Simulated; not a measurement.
All-electron atom: Ac+ in [Xe] 4f14 5d10 6s1.75 6p6 7s2 7p0.25 (fractional occupations, a model configuration). All-electron calculation, Dirac Kohn-Sham, OLYP, spin-unpolarised, spherical densities, finite nucleus; open shells are shared between the two j in proportion to 2j + 1; Fermi nuclear charge, rms radius 5.6697 fm. Program: a radial shooting solver on a logarithmic mesh with Libxc functionals.

Unscreened Slater integrals over Kohn-Sham orbitals (cm^-1). Large and small components are both included. Empty in this configuration: 6d3/2.

F0(7p3/2,7p3/2): 37124
F2(7p3/2,7p3/2): 20305
F0(7p3/2,7p1/2): 39139
G2(7p3/2,7p1/2): 20539
F0(7p3/2,7s1/2): 41958
G1(7p3/2,7s1/2): 22245
F0(7p3/2,6p3/2): 46693
F2(7p3/2,6p3/2): 11636
G0(7p3/2,6p3/2): 2029.9
G2(7p3/2,6p3/2): 2842.5
F0(7p3/2,6d3/2): 44455
F2(7p3/2,6d3/2): 16784
G1(7p3/2,6d3/2): 9138.1
G3(7p3/2,6d3/2): 7155.4
F0(7p1/2,7p1/2): 41689
F0(7p1/2,7s1/2): 45409
G1(7p1/2,7s1/2): 29215
F0(7p1/2,6p3/2): 51765
G2(7p1/2,6p3/2): 3480.5
F0(7p1/2,6d3/2): 48841
G1(7p1/2,6d3/2): 14673
F0(7s1/2,7s1/2): 50816
F0(7s1/2,6p3/2): 61390
G1(7s1/2,6p3/2): 7214.5
F0(7s1/2,6d3/2): 56532
G2(7s1/2,6d3/2): 20447
F0(6p3/2,6p3/2): 98938
F2(6p3/2,6p3/2): 54228
F0(6p3/2,6d3/2): 78376
F2(6p3/2,6d3/2): 37734
G1(6p3/2,6d3/2): 42212
G3(6p3/2,6d3/2): 26412
F0(6d3/2,6d3/2): 67560
F2(6d3/2,6d3/2): 35683

The run behind this took 0.33 s (wall time) on one thread (processor not recorded).
